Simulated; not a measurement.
This geometry of C₂H₉B₂NO (15 atoms, charge 0, multiplicity 1) is a first-order saddle point.

Theory: RKS LDA/def2-SVP.

```xyz
15
Properties=species:S:1:pos:R:3
C -1.562 -0.484 1.426
B -0.422 -1.291 0.761
C 1.056 -0.753 0.689
O 1.027 -0.298 -0.660
B 0.682 0.986 -0.969
N 0.635 1.365 -2.311
H -2.487 -1.058 1.635
H -1.843 0.267 0.642
H -1.256 0.115 2.310
H -0.667 -2.291 0.098
H 1.287 0.093 1.380
H 1.856 -1.519 0.790
H 0.426 1.798 -0.086
H 0.843 0.708 -3.067
H 0.404 2.312 -2.609
```

Which two structures does it join? (They come from a converged band through this point; their orientation in space is the band's.)

No bond is made or broken. The dihedral H10–B2–C3–O4 goes from 177 to -2°.

Image 0:

```xyz
15
Properties=species:S:1:pos:R:3
C -1.818 -1.164 0.741
B -0.339 -1.561 0.926
C 0.818 -0.832 0.197
O 0.452 0.222 -0.644
B 1.030 1.449 -0.562
N 0.647 2.452 -1.457
H -2.461 -1.329 1.630
H -2.197 -1.884 -0.029
H -1.954 -0.148 0.315
H -0.015 -2.516 1.625
H 1.554 -0.498 0.981
H 1.397 -1.607 -0.374
H 1.880 1.678 0.295
H -0.056 2.293 -2.183
H 1.040 3.392 -1.432
```

Image 10:

```xyz
15
Properties=species:S:1:pos:R:3
C -0.691 -2.170 1.732
B -0.863 -1.105 0.619
C 0.373 -0.405 0.002
O 0.155 0.508 -1.029
B 0.667 1.765 -1.004
N 0.428 2.628 -2.076
H -1.181 -3.119 1.412
H -1.276 -1.860 2.629
H 0.353 -2.390 2.041
H -1.986 -0.815 0.225
H 0.945 0.064 0.852
H 1.066 -1.223 -0.338
H 1.336 2.142 -0.045
H -0.129 2.345 -2.886
H 0.780 3.584 -2.104
```

How far does it lie above each of them?

27.2 kJ/mol above the first and 21.2 kJ/mol above the second. This is the barrier of this one path; another mechanism may lie lower.

The run took 11 min on 2 threads of Arm Neoverse N1, on a shared host, peak memory 0.16 GiB.
